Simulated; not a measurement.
`[NH2][SnH2][F]` + `B[CH2][GeH3]` → `[NH2][SnH3]` + `FB[CH2][GeH3]`  (redistribution)

Computed with an electronic-structure code on PBE0-D4/def2-TZVP structures; ΔE is electronic, products minus reactants. CCSD(T)/CBS is the MP2 limit (def2-TZVPP, def2-QZVPP) plus CCSD(T) − MP2 in def2-TZVPP, frozen cores. DFT in def2-TZVPP. B3LYP here is the variant with VWN-RPA as its local correlation; programs differ in this. Elements past krypton have def2 core potentials. For Ge, Sn outer-core shells are correlated without core-valence functions, which leaves a few kJ/mol of doubt a bond. Scalar relativity is left out up to krypton. One conformer a species, not always the lowest.

Problem. Is it downhill or uphill in electronic energy at CCSD(T)/CBS, and by how much? (Estimate.)

Solution. The calculation gave: Downhill: ΔE = -69.3 kJ/mol.

Problem. What do these levels give: PBE0-D4, ωB97X-V, r2SCAN, PBE0, B3LYP, HF/def2-TZVPP, MP2/def2-TZVPP, CCSD/def2-TZVPP, HF/def2-QZVPP, MP2/def2-QZVPP, SCS-MP2/def2-QZVPP, MP2/CBS(def2)? (Estimate.)

Solution. The program gave: PBE0-D4 -78.1, ωB97X-V -72.4, r2SCAN -74.1, PBE0 -78.3, B3LYP -74.1, HF/def2-TZVPP -79.1, MP2/def2-TZVPP -77.2, CCSD/def2-TZVPP -81.4, HF/def2-QZVPP -75.8, MP2/def2-QZVPP -69.6, SCS-MP2/def2-QZVPP -67.9, MP2/CBS(def2) -65.9 kJ/mol.

Largest T1 diagnostic among the species: 0.013.

From PBE to PBE0 (25 % exact exchange), in def2-TZVPP and without D4, ΔE moves by −4.6 kJ/mol.

Wall-clock times of runs on species here (7 to 10 atoms): PBE0-D4/def2-TZVPP single point (4 runs), 1.6 to 3.7 s each; PBE0-D4/def2-TZVP vibrational analysis (3 runs), 56 s to 2.4 min each. They ran on 2 to 4 threads of various AMD EPYC and Arm Neoverse processors (where recorded). Some hosts were shared, and the program was a development build.
